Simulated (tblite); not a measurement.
Parent: `[CH3:1][CH2:2][NH:3][C:4](=[O:5])[SiH2:6][NH2:7]` with C1–C2–N3–C4 -118°, C2–N3–C4–O5 -2°, N3–C4–Si6–N7 -28°, C4–Si6–N7–H -57° and 169°, C3H10N2OSi.

Structures optimised with GFN2-xTB, isolated species. One conformer each, not checked by frequencies here.

| coordinate of the parent | value |
| --- | --- |
| C1–C2 | 1.525 Å |
| C2–N3 | 1.446 Å |
| N3–C4 | 1.351 Å |
| C4=O5 | 1.221 Å |
| C4–Si6 | 1.916 Å |
| Si6–N7 | 1.732 Å |
| C1–C2–N3 | 111.7° |
| C2–N3–C4 | 123.9° |
| N3–C4–O5 | 122.2° |
| N3–C4–Si6 | 116.1° |
| O5–C4–Si6 | 121.7° |
| C4–Si6–N7 | 104.6° |

Question: How does the shared frame change in `[CH3:1][CH2:2][NH:3][C:4](=[O:5])[Si@H:6]([NH2:7])[O:8][CH3:9]` with C1–C2–N3–C4 -118°, C2–N3–C4–O5 -1°, N3–C4–Si6–N7 120°, C4–Si6–N7–H 39° and 175°, C4–Si6–O8–C9 175°, C4H12N2O2Si? Atoms pair as C1 = C1, C2 = C2, N3 = N3, C4 = C4, O5 = O5, Si6 = Si6, N7 = N7 (parent first).

Answer: 
| parent | relative | value in the relative | change |
| --- | --- | --- | --- |
| C1–C2 | C1–C2 | 1.525 Å | 0.000 |
| C2–N3 | C2–N3 | 1.445 Å | -0.001 |
| N3–C4 | N3–C4 | 1.346 Å | -0.005 |
| C4=O5 | C4=O5 | 1.222 Å | +0.001 |
| C4–Si6 | C4–Si6 | 1.903 Å | -0.013 |
| Si6–N7 | Si6–N7 | 1.725 Å | -0.007 |
| C1–C2–N3 | C1–C2–N3 | 111.7° | 0.0 |
| C2–N3–C4 | C2–N3–C4 | 124.0° | +0.1 |
| N3–C4–O5 | N3–C4–O5 | 122.6° | +0.4 |
| N3–C4–Si6 | N3–C4–Si6 | 117.6° | +1.5 |
| O5–C4–Si6 | O5–C4–Si6 | 119.8° | -1.9 |
| C4–Si6–N7 | C4–Si6–N7 | 105.3° | +0.7 |

Of the parent's bonds, C4–Si6 changes most (-0.013 Å). Bonds of the relative outside the shared frame: Si6–O8 1.629, O8–C9 1.397 Å. Point group C1 → C1.

The numbers are calculated, not measured.

Run times: of two timed runs behind this (GFN2-xTB geometry optimisation; inputs of 17 to 21 atoms), the shorter took 1.3 s of wall time and the longer 5.7 s, on one thread of Arm Neoverse N1 or Intel Xeon at 2.5 GHz. The hosts were shared, so the times are rough.
